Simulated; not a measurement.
Born–Oppenheimer molecular dynamics of C4H13Al (18 atoms, charge 0, multiplicity 1). It starts at the highest image of a converged band. Of that band: A structure lower than the first end lies on the path between it and the top, so the climb from that side starts below the end, which may itself be a saddle point or a shallow side well. A vibrational analysis at the climbing image gives one clearly imaginary mode, 1013i cm⁻¹: a first-order saddle point.

Level of theory: RKS LDA/6-31G* in the program.

```
ensemble                      : NVE (velocity Verlet)
time step                     : 0.5 fs
steps asked                   : 200
starting velocities drawn for : 300 K
seed                          : 6060
```

Frames 1 fs apart, positions in Å, forces in eV/Å.

Velocities at 60 fs (Å/ps):

```
Al 0.62 6.64 -1.69
C 4.25 -3.62 14.81
H -15.19 -1.82 4.24
H 3.12 -6.05 23.79
C 0.83 5.29 8.64
H -5.24 12.16 -2.53
H -1.20 19.25 3.33
H -13.27 -2.50 -6.33
C -2.10 -2.67 -5.84
H -4.20 -28.90 -5.09
H 12.41 -10.07 -8.28
H -9.23 -7.45 -13.90
C -1.98 -6.89 -6.00
H 8.81 19.82 -18.00
H -13.06 -21.77 -16.44
H 9.12 1.13 2.31
H 0.65 -18.11 -18.27
H -1.28 -39.28 -37.89
```

```xyz
18
Properties=species:S:1:pos:R:3:forces:R:3 time_fs=60 energy_less_start_eV=-0.198 T=396
Al 0.037 -0.271 0.172 -0.47 0.74 2.10
C 0.241 -0.002 2.167 -0.11 -0.36 -0.93
H -0.414 -0.657 2.759 -0.11 -0.01 0.27
H 1.274 -0.213 2.463 0.36 -0.42 -0.03
C -0.018 1.454 2.475 -0.71 -0.46 0.69
H 0.168 1.663 3.549 -0.08 0.18 -0.02
H 0.571 2.163 1.911 0.68 0.45 -0.54
H -1.063 1.696 2.260 -0.46 0.28 0.08
C 1.655 -0.188 -0.730 1.35 -0.28 -1.89
H 1.557 -0.879 -1.613 0.20 0.35 0.13
H 1.848 0.822 -1.181 -0.18 -0.38 0.18
H 2.585 -0.494 -0.228 -0.01 0.01 0.26
C -1.590 0.084 -0.785 -0.93 0.02 -0.77
H -2.304 0.788 -0.276 0.39 -0.45 -0.14
H -1.353 0.542 -1.786 -0.08 -0.22 0.47
H -2.162 -0.855 -1.021 0.15 0.46 0.15
H -0.146 -3.306 -0.474 0.14 0.17 -0.25
H -0.460 -3.641 0.130 -0.12 -0.08 0.25
18
Properties=species:S:1:pos:R:3:forces:R:3 time_fs=61 energy_less_start_eV=-0.196 T=396
Al 0.037 -0.264 0.171 -0.45 0.73 2.17
C 0.245 -0.005 2.181 -0.17 -0.23 -0.96
H -0.430 -0.658 2.765 0.03 0.10 0.19
H 1.279 -0.221 2.487 0.21 -0.39 -0.06
C -0.017 1.460 2.484 -0.93 -0.27 -0.02
H 0.162 1.676 3.547 -0.06 0.22 0.28
H 0.573 2.184 1.912 0.41 0.07 -0.30
H -1.078 1.695 2.254 0.03 0.18 0.20
C 1.653 -0.191 -0.736 1.15 -0.58 -2.13
H 1.554 -0.906 -1.617 0.19 0.62 0.36
H 1.860 0.810 -1.188 -0.18 -0.27 0.07
H 2.576 -0.502 -0.240 0.21 -0.06 0.42
C -1.593 0.077 -0.792 -0.67 0.46 -0.67
H -2.294 0.806 -0.295 0.35 -0.56 -0.13
H -1.366 0.519 -1.800 0.02 -0.18 0.44
H -2.153 -0.852 -1.018 -0.15 0.09 0.13
H -0.144 -3.323 -0.493 0.16 0.20 -0.29
H -0.462 -3.681 0.094 -0.15 -0.12 0.29
18
Properties=species:S:1:pos:R:3:forces:R:3 time_fs=62 energy_less_start_eV=-0.179 T=387
Al 0.038 -0.257 0.171 -0.41 0.71 2.18
C 0.249 -0.009 2.195 -0.20 -0.14 -0.91
H -0.445 -0.659 2.772 0.19 0.21 0.09
H 1.286 -0.233 2.510 -0.01 -0.33 -0.11
C -0.018 1.464 2.493 -1.00 -0.03 -0.69
H 0.156 1.691 3.547 -0.03 0.24 0.50
H 0.578 2.206 1.911 0.08 -0.36 0.00
H -1.093 1.695 2.250 0.47 0.09 0.30
C 1.653 -0.194 -0.745 0.98 -0.87 -2.10
H 1.552 -0.927 -1.618 0.17 0.75 0.43
H 1.870 0.796 -1.195 -0.16 -0.07 -0.07
H 2.569 -0.510 -0.249 0.33 -0.10 0.52
C -1.595 0.071 -0.798 -0.31 0.80 -0.50
H -2.280 0.818 -0.315 0.22 -0.56 -0.05
H -1.379 0.494 -1.810 0.14 -0.09 0.29
H -2.145 -0.849 -1.014 -0.47 -0.34 0.11
H -0.141 -3.338 -0.515 0.08 0.11 -0.12
H -0.466 -3.721 0.060 -0.06 -0.03 0.12
18
Properties=species:S:1:pos:R:3:forces:R:3 time_fs=63 energy_less_start_eV=-0.156 T=376
Al 0.038 -0.250 0.171 -0.35 0.68 2.15
C 0.253 -0.013 2.208 -0.20 -0.03 -0.85
H -0.458 -0.658 2.780 0.31 0.29 0.01
H 1.292 -0.247 2.532 -0.24 -0.24 -0.17
C -0.018 1.469 2.501 -0.91 0.15 -1.08
H 0.150 1.708 3.552 -0.03 0.21 0.54
H 0.585 2.224 1.909 -0.19 -0.71 0.26
H -1.103 1.696 2.249 0.73 0.03 0.36
C 1.653 -0.198 -0.755 0.91 -1.10 -1.80
H 1.553 -0.941 -1.615 0.13 0.73 0.34
H 1.878 0.781 -1.202 -0.11 0.17 -0.22
H 2.565 -0.519 -0.252 0.31 -0.08 0.52
C -1.599 0.065 -0.806 0.05 0.90 -0.31
H -2.264 0.825 -0.335 0.01 -0.44 0.08
H -1.391 0.469 -1.817 0.25 0.02 0.05
H -2.141 -0.848 -1.008 -0.70 -0.65 0.11
H -0.138 -3.353 -0.539 -0.06 -0.06 0.11
H -0.469 -3.763 0.027 0.08 0.14 -0.11
18
Properties=species:S:1:pos:R:3:forces:R:3 time_fs=64 energy_less_start_eV=-0.147 T=372
Al 0.038 -0.242 0.172 -0.27 0.63 2.09
C 0.257 -0.017 2.220 -0.22 0.12 -0.81
H -0.469 -0.654 2.788 0.38 0.31 -0.03
H 1.297 -0.265 2.553 -0.41 -0.15 -0.22
C -0.020 1.474 2.509 -0.69 0.20 -1.12
H 0.143 1.728 3.562 -0.04 0.14 0.38
H 0.589 2.236 1.909 -0.35 -0.90 0.40
H -1.106 1.698 2.252 0.79 0.01 0.36
C 1.654 -0.203 -0.766 0.95 -1.17 -1.27
H 1.554 -0.948 -1.608 0.09 0.55 0.10
H 1.885 0.768 -1.212 -0.05 0.36 -0.32
H 2.564 -0.529 -0.251 0.16 -0.01 0.43
C -1.602 0.060 -0.813 0.31 0.66 -0.17
H -2.247 0.828 -0.354 -0.24 -0.24 0.23
H -1.400 0.444 -1.824 0.34 0.12 -0.20
H -2.144 -0.854 -1.002 -0.76 -0.71 0.15
H -0.135 -3.368 -0.561 -0.17 -0.20 0.28
H -0.472 -3.802 -0.007 0.18 0.27 -0.28
18
Properties=species:S:1:pos:R:3:forces:R:3 time_fs=65 energy_less_start_eV=-0.162 T=379
Al 0.038 -0.234 0.174 -0.19 0.58 1.99
C 0.261 -0.021 2.232 -0.27 0.31 -0.82
H -0.476 -0.647 2.796 0.37 0.26 -0.04
H 1.297 -0.283 2.571 -0.48 -0.06 -0.24
C -0.022 1.480 2.515 -0.36 0.12 -0.85
H 0.136 1.748 3.576 -0.06 0.02 0.09
H 0.591 2.239 1.914 -0.39 -0.92 0.43
H -1.102 1.700 2.257 0.63 0.02 0.30
C 1.655 -0.209 -0.779 1.05 -1.02 -0.61
H 1.556 -0.950 -1.601 0.04 0.24 -0.26
H 1.892 0.758 -1.225 -0.01 0.42 -0.34
H 2.564 -0.539 -0.246 -0.05 0.09 0.27
C -1.605 0.055 -0.821 0.40 0.16 -0.12
H -2.233 0.828 -0.372 -0.47 -0.01 0.36
H -1.407 0.420 -1.833 0.40 0.18 -0.38
H -2.154 -0.866 -0.994 -0.63 -0.47 0.22
H -0.134 -3.385 -0.581 -0.18 -0.23 0.30
H -0.474 -3.840 -0.043 0.20 0.30 -0.30
18
Properties=species:S:1:pos:R:3:forces:R:3 time_fs=66 energy_less_start_eV=-0.187 T=391
Al 0.038 -0.227 0.176 -0.10 0.51 1.87
C 0.264 -0.025 2.243 -0.36 0.55 -0.88
H -0.479 -0.638 2.804 0.28 0.16 0.00
H 1.293 -0.302 2.587 -0.44 0.02 -0.24
C -0.025 1.485 2.521 0.03 -0.11 -0.37
H 0.128 1.769 3.590 -0.08 -0.11 -0.23
H 0.588 2.234 1.922 -0.28 -0.77 0.33
H -1.092 1.702 2.266 0.29 0.05 0.18
C 1.658 -0.216 -0.791 1.16 -0.64 0.04
H 1.559 -0.950 -1.596 -0.01 -0.14 -0.65
H 1.899 0.752 -1.241 -0.01 0.34 -0.28
H 2.564 -0.547 -0.238 -0.25 0.19 0.09
C -1.607 0.051 -0.829 0.33 -0.39 -0.13
H -2.224 0.829 -0.386 -0.61 0.15 0.42
H -1.409 0.398 -1.845 0.40 0.18 -0.42
H -2.170 -0.882 -0.984 -0.36 -0.05 0.30
H -0.134 -3.404 -0.598 -0.11 -0.13 0.17
H -0.473 -3.874 -0.083 0.12 0.20 -0.17
18
Properties=species:S:1:pos:R:3:forces:R:3 time_fs=67 energy_less_start_eV=-0.199 T=397
Al 0.038 -0.218 0.179 -0.01 0.43 1.71
C 0.267 -0.028 2.253 -0.50 0.82 -0.99
H -0.480 -0.627 2.812 0.14 0.02 0.05
H 1.285 -0.322 2.601 -0.29 0.07 -0.20
C -0.028 1.490 2.526 0.40 -0.49 0.17
H 0.119 1.789 3.603 -0.07 -0.24 -0.47
H 0.584 2.221 1.933 -0.06 -0.46 0.12
H -1.079 1.704 2.276 -0.18 0.11 0.04
C 1.661 -0.223 -0.804 1.18 -0.18 0.50
H 1.562 -0.951 -1.597 -0.04 -0.45 -0.93
H 1.906 0.749 -1.259 -0.03 0.13 -0.16
H 2.562 -0.555 -0.229 -0.36 0.25 -0.07
C -1.609 0.046 -0.836 0.14 -0.76 -0.17
H -2.220 0.831 -0.396 -0.61 0.17 0.37
H -1.407 0.377 -1.862 0.34 0.12 -0.30
H -2.190 -0.899 -0.972 -0.06 0.39 0.33
H -0.135 -3.424 -0.613 0.03 0.06 -0.04
H -0.472 -3.907 -0.123 -0.02 0.01 0.04
18
Properties=species:S:1:pos:R:3:forces:R:3 time_fs=68 energy_less_start_eV=-0.194 T=394
Al 0.038 -0.210 0.183 0.07 0.34 1.54
C 0.270 -0.031 2.262 -0.69 1.08 -1.12
H -0.479 -0.616 2.820 -0.02 -0.12 0.11
H 1.274 -0.340 2.613 -0.06 0.10 -0.15
C -0.030 1.495 2.532 0.65 -0.97 0.67
H 0.110 1.806 3.611 -0.04 -0.32 -0.57
H 0.578 2.204 1.946 0.24 -0.05 -0.18
H -1.068 1.708 2.287 -0.62 0.15 -0.11
C 1.665 -0.230 -0.817 1.06 0.16 0.66
H 1.564 -0.956 -1.607 -0.04 -0.54 -0.96
H 1.912 0.748 -1.279 -0.06 -0.10 -0.02
H 2.556 -0.559 -0.221 -0.37 0.27 -0.18
C -1.611 0.041 -0.844 -0.09 -0.85 -0.18
H -2.223 0.834 -0.402 -0.47 0.05 0.22
H -1.403 0.357 -1.881 0.24 0.04 -0.05
H -2.210 -0.912 -0.956 0.19 0.71 0.31
H -0.136 -3.443 -0.629 0.15 0.24 -0.20
H -0.470 -3.939 -0.164 -0.14 -0.17 0.21
18
Properties=species:S:1:pos:R:3:forces:R:3 time_fs=69 energy_less_start_eV=-0.183 T=389
Al 0.038 -0.202 0.187 0.13 0.25 1.35
C 0.272 -0.033 2.271 -0.90 1.28 -1.22
H -0.479 -0.607 2.829 -0.14 -0.24 0.14
H 1.263 -0.357 2.623 0.17 0.13 -0.08
C -0.032 1.499 2.538 0.67 -1.41 0.96
H 0.101 1.821 3.613 0.01 -0.36 -0.51
H 0.575 2.186 1.957 0.53 0.34 -0.46
H -1.063 1.713 2.297 -0.86 0.16 -0.22
C 1.671 -0.237 -0.829 0.79 0.27 0.49
H 1.566 -0.966 -1.627 0.00 -0.39 -0.70
H 1.918 0.745 -1.300 -0.08 -0.30 0.11
H 2.547 -0.562 -0.214 -0.26 0.23 -0.23
C -1.614 0.035 -0.852 -0.29 -0.69 -0.12
H -2.229 0.837 -0.407 -0.25 -0.15 0.01
H -1.396 0.338 -1.901 0.12 -0.04 0.23
H -2.228 -0.919 -0.937 0.35 0.84 0.24
H -0.136 -3.461 -0.646 0.17 0.27 -0.22
H -0.470 -3.973 -0.202 -0.16 -0.21 0.22
18
Properties=species:S:1:pos:R:3:forces:R:3 time_fs=70 energy_less_start_eV=-0.178 T=387
Al 0.038 -0.193 0.192 0.19 0.16 1.14
C 0.273 -0.033 2.278 -1.11 1.37 -1.24
H -0.480 -0.599 2.840 -0.20 -0.29 0.11
H 1.253 -0.373 2.633 0.34 0.15 -0.04
C -0.033 1.502 2.546 0.48 -1.65 0.91
H 0.091 1.832 3.611 0.08 -0.35 -0.30
H 0.577 2.171 1.964 0.68 0.59 -0.62
H -1.066 1.719 2.304 -0.78 0.12 -0.26
C 1.677 -0.244 -0.841 0.39 0.18 0.11
H 1.568 -0.980 -1.652 0.06 -0.08 -0.25
H 1.923 0.740 -1.319 -0.08 -0.41 0.20
H 2.535 -0.562 -0.210 -0.06 0.15 -0.21
C -1.616 0.028 -0.861 -0.39 -0.37 0.02
H -2.238 0.840 -0.411 -0.02 -0.33 -0.19
H -1.388 0.319 -1.918 0.00 -0.10 0.45
H -2.244 -0.918 -0.916 0.40 0.79 0.15
H -0.134 -3.476 -0.666 0.07 0.13 -0.09
H -0.472 -4.009 -0.239 -0.06 -0.07 0.09
18
Properties=species:S:1:pos:R:3:forces:R:3 time_fs=71 energy_less_start_eV=-0.175 T=385
Al 0.038 -0.185 0.197 0.22 0.08 0.93
C 0.274 -0.033 2.285 -1.26 1.34 -1.15
H -0.483 -0.594 2.851 -0.18 -0.27 0.03
H 1.246 -0.388 2.643 0.39 0.21 -0.03
C -0.034 1.503 2.553 0.23 -1.61 0.47
H 0.082 1.840 3.606 0.16 -0.28 0.01
H 0.585 2.162 1.964 0.59 0.58 -0.56
H -1.076 1.727 2.309 -0.41 0.03 -0.23
C 1.683 -0.251 -0.852 -0.07 -0.01 -0.29
H 1.570 -0.995 -1.680 0.12 0.24 0.23
H 1.927 0.731 -1.336 -0.05 -0.40 0.23
H 2.522 -0.560 -0.207 0.18 0.05 -0.14
C -1.619 0.021 -0.869 -0.35 0.02 0.23
H -2.247 0.839 -0.417 0.17 -0.43 -0.34
H -1.380 0.298 -1.931 -0.09 -0.12 0.57
H -2.255 -0.909 -0.893 0.33 0.54 0.04
H -0.131 -3.489 -0.686 -0.07 -0.10 0.09
H -0.474 -4.046 -0.275 0.08 0.16 -0.09
```

Of the whole run (100 fs, mean temperature of the second half 355 K): The conserved energy stayed within 0.13 meV per atom of its start (net change 0.09 meV per atom), so the integration is sound. A run of 0.1 ps of so small a system gives no equilibrium averages. The orbitals stay closed-shell, which can raise the energy where a bond breaks towards radicals; this wasn't checked here.

The run took 12 min on 2 threads of Intel(R) Xeon(R) Processor @ 2.50GHz (Skylake/Cascade Lake), with other jobs on the host, peak memory 0.17 GiB.
